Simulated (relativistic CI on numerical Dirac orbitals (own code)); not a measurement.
# Slater and spin-orbit integrals, Sg⁺

Calculated at this level of theory: Dirac-Coulomb-Breit CI, separate exchange-only KLI orbitals for each configuration, a model potential for QED, valence Slater integrals scaled by 0.85, P86 correlation energy added to each configuration (own radial code, finite nucleus).

Slater integrals F^k, G^k are unscaled and averaged over j, outside the closed core [Rn] 5f14; ζ comes from projecting the Hamiltonian with its Breit term on Σ l·s of the shell.

- 6d³7s²: F^2(6d,6d) = 47240, F^4(6d,6d) = 31091, ζ(6d) = 3720.3 cm⁻¹; <r>(6d) = 2.189, <r^2>(6d) = 5.619 (bohr units).
- 6d⁴7s: F^2(6d,6d) = 46357, F^4(6d,6d) = 30450, ζ(6d) = 3437, G^2(6d,7s) = 29966 cm⁻¹; <r>(6d) = 2.225, <r^2>(6d) = 5.817, <r>(7s) = 2.845, <r^2>(7s) = 9.085 (bohr units).
- 6d⁵: F^2(6d,6d) = 45416, F^4(6d,6d) = 29767, ζ(6d) = 3169.9 cm⁻¹; <r>(6d) = 2.264, <r^2>(6d) = 6.042 (bohr units).

(1) Give the Racah parameters of the d shell in 6d³7s².

In this model ζ of a weakly bound d, f or g electron outside closed shells comes out too small, for d by up to a factor of two or three and at times with the wrong sign; that of an outer p electron is too small as well.

Correlation outside the listed configurations is missing or only estimated: errors of thousands of cm⁻¹ between configurations and terms are usual at this charge. Rates and lifetimes follow the computed energies and can be off by large factors. The fine structure of a lone outer electron comes out too small, for d and f at times inverted, and misplaced configurations move strength between like terms.

Averages of the first 10 configurations, taken without configuration mixing, which lowers the lowest level and can move excited configurations by several eV; other configurations of the list can lie among them:

| Configuration | Parity | States | Average energy above the lowest level (eV) |
| --- | --- | --- | --- |
| 6d³7s² | even | 120 | 3.2 |
| 6d⁴7s | even | 420 | 4.9 |
| 6d⁵ | even | 252 | 7.6 |
| 6d³7s7p | odd | 1440 | 9.3 |
| 6d²7s²7p | odd | 270 | 8.2 |
| 6d⁴7p | odd | 1260 | 11.4 |
| 6d³7s7d | even | 2400 | 14.7 |
| 6d²7s²6f | odd | 630 | 15.9 |
| 6d²7s²8s | even | 90 | 12.8 |
| 6d⁴7d | even | 2100 | 16.1 |

Results:

(1) B = F²/49 − 5F⁴/441 = 612 cm⁻¹ and C = 35F⁴/441 = 2468 cm⁻¹; values fitted to spectra at such low charge are typically 15 to 30 % smaller.

Timing: the run behind this needed 2.9 s on one thread of Intel Xeon 6975P-C (Granite Rapids). The host was shared, so the time is rough.
